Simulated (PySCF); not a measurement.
I₂Sb (SMILES [I][Sb+][I]), charge +1, singlet, at a GFN2-xTB geometry (core potentials on I, Sb); B3LYP/def2-SVP, IEF-PCM(water) (PySCF).

The PySCF input:
```python
from pyscf import gto, scf, dft, solvent

mol = gto.M(
    atom='''
Sb    0.89251984    0.56902897    0.44334200
I    -0.72043976    1.24641745   -1.57860487
I    -0.13840008   -1.79397363    1.15199275
''',
    basis='def2-svp',
    ecp={'I': 'def2-svp', 'Sb': 'def2-svp'},
    charge=1,
    verbose=4,
)

mf = dft.RKS(mol)
mf.xc = 'b3lyp'
mf = mf.PCM()
mf.with_solvent.method = 'IEF-PCM'
mf.with_solvent.eps = 78.3553
mf.with_solvent.lebedev_order = 11
mf.kernel()
```

**Question.** Predict the main parts of the log of this PySCF run.

**Answer.** 
```
PySCF version 2.14.0

[INPUT] verbose = 4
[INPUT] num. atoms = 3
[INPUT] num. electrons = 72
[INPUT] charge = 1
[INPUT] spin (= nelec alpha-beta = 2S) = 0
[INPUT] symmetry False subgroup None
[INPUT] Mole.unit = angstrom
[INPUT] Symbol           X                Y                Z      unit          X                Y                Z       unit  Magmom
[INPUT]  1 Sb     0.892519840000   0.569028970000   0.443342000000 AA    1.686618058341   1.075308910243   0.837794959517 Bohr   0.0
[INPUT]  2 I     -0.720439760000   1.246417450000  -1.578604870000 AA   -1.361433835647   2.355387617379  -2.983130863205 Bohr   0.0
[INPUT]  3 I     -0.138400080000  -1.793973630000   1.151992750000 AA   -0.261538246818  -3.390118835392   2.176950794985 Bohr   0.0

nuclear repulsion = 307.729462120528
number of shells = 30
number of NR pGTOs = 183
number of NR cGTOs = 78
basis = def2-svp
ecp = {'I': 'def2-svp', 'Sb': 'def2-svp'}

******** <class 'pyscf.solvent._attach_solvent.PCMRKS'> ********
method = PCMRKS
initial guess = minao
damping factor = 0
level_shift factor = 0
DIIS = <class 'pyscf.scf.diis.CDIIS'>
diis_start_cycle = 1
diis_space = 8
diis_damp = 0
SCF conv_tol = 1e-09
SCF conv_tol_grad = None
SCF max_cycles = 50
direct_scf = True
direct_scf_tol = 1e-13
XC library pyscf.dft.libxc version 7.1.2
    S. Lehtola, C. Steigemann, M. J. T. Oliveira, and M. A. L. Marques,  SoftwareX 7, 1–5 (2018)
XC functionals = b3lyp
    P. J. Stephens, F. J. Devlin, C. F. Chabalowski, and M. J. Frisch,  J. Phys. Chem. 98, 11623 (1994)
radial grids:
    Treutler-Ahlrichs [JCP 102, 346 (1995); DOI:10.1063/1.469408] (M4) radial grids

becke partition: Becke, JCP 88, 2547 (1988); DOI:10.1063/1.454033
pruning grids: <function nwchem_prune>
grids dens level: 3
symmetrized grids: False
atomic radii adjust function: <function treutler_atomic_radii_adjust>
small_rho_cutoff = 0
******** <class 'pyscf.solvent.pcm.PCM'> (In testing) ********

WARN: PCM is an experimental feature. It is still in testing.
Features and APIs may be changed in the future.

lebedev_order = 11 (50 grids per sphere)
eps = 78.3553
frozen = False
Set gradient conv threshold to 3.16228e-05
Initial guess from minao.
tot grids = 65880
PCM E_diel = -1.96198598036553
Solvent Energy = -1.96198598036553
init E= -749.420354291611
  HOMO = -0.931980533057867  LUMO = -0.715017055628653  gap/eV = 5.90388
PCM E_diel = -0.171048493540464
Solvent Energy = -0.171048493540464
cycle= 1 E= -832.839538524182  delta_E= -83.4  |g|= 4.31  |ddm|= 15.4
  HOMO = -0.0143851298081952  LUMO = -0.00312995762560409  gap/eV = 0.30627
PCM E_diel = -0.337930716709977
Solvent Energy = -0.337930716709977
cycle= 2 E= -833.095333612491  delta_E= -0.256  |g|= 3.26  |ddm|= 11.3
  HOMO = -0.28391353702608  LUMO = -0.115138056694256  gap/eV = 4.59261
PCM E_diel = -0.216629518880093
Solvent Energy = -0.216629518880093
cycle= 3 E= -835.371502654783  delta_E= -2.28  |g|= 1.03  |ddm|= 5.94
  HOMO = -0.276762378316615  LUMO = -0.226874328200029  gap/eV = 1.35752
PCM E_diel = -0.0830577014689544
Solvent Energy = -0.0830577014689544
cycle= 4 E= -835.709524181817  delta_E= -0.338  |g|= 0.467  |ddm|= 2.78
  HOMO = -0.291626185046558  LUMO = -0.185542183951234  gap/eV = 2.88669
PCM E_diel = -0.100232847027535
Solvent Energy = -0.100232847027535
cycle= 5 E= -835.789783696953  delta_E= -0.0803  |g|= 0.0939  |ddm|= 0.907
  HOMO = -0.297576341397733  LUMO = -0.194862493593069  gap/eV = 2.79499
PCM E_diel = -0.0927154586224152
Solvent Energy = -0.0927154586224152
cycle= 6 E= -835.793587657507  delta_E= -0.0038  |g|= 0.0187  |ddm|= 0.191
  HOMO = -0.297308683316293  LUMO = -0.193476525174462  gap/eV = 2.82542
PCM E_diel = -0.093627739331284
Solvent Energy = -0.093627739331284
cycle= 7 E= -835.793735542573  delta_E= -0.000148  |g|= 0.00232  |ddm|= 0.0293
  HOMO = -0.297300551571214  LUMO = -0.193213747546242  gap/eV = 2.83235
PCM E_diel = -0.0937158072215277
Solvent Energy = -0.0937158072215277
cycle= 8 E= -835.793737436151  delta_E= -1.89e-06  |g|= 0.000947  |ddm|= 0.00579
  HOMO = -0.297290602625104  LUMO = -0.193203629804662  gap/eV = 2.83235
PCM E_diel = -0.0937143991793116
Solvent Energy = -0.0937143991793116
cycle= 9 E= -835.793737758615  delta_E= -3.22e-07  |g|= 0.000242  |ddm|= 0.00215
  HOMO = -0.297279779622646  LUMO = -0.193213447900151  gap/eV = 2.83179
PCM E_diel = -0.093706657068542
Solvent Energy = -0.093706657068542
cycle= 10 E= -835.793737783008  delta_E= -2.44e-08  |g|= 3.1e-05  |ddm|= 0.000475
  HOMO = -0.297280790611732  LUMO = -0.193217552540035  gap/eV = 2.83170
PCM E_diel = -0.0937051197562956
Solvent Energy = -0.0937051197562956
cycle= 11 E= -835.793737783438  delta_E= -4.3e-10  |g|= 4.41e-06  |ddm|= 7.43e-05
  HOMO = -0.297281179507548  LUMO = -0.193217884415872  gap/eV = 2.83171
PCM E_diel = -0.0937049491196839
Solvent Energy = -0.0937049491196839
Extra cycle  E= -835.793737783447  delta_E= -9.32e-12  |g|= 2.59e-06  |ddm|= 1.37e-05
converged SCF energy = -835.793737783447
```
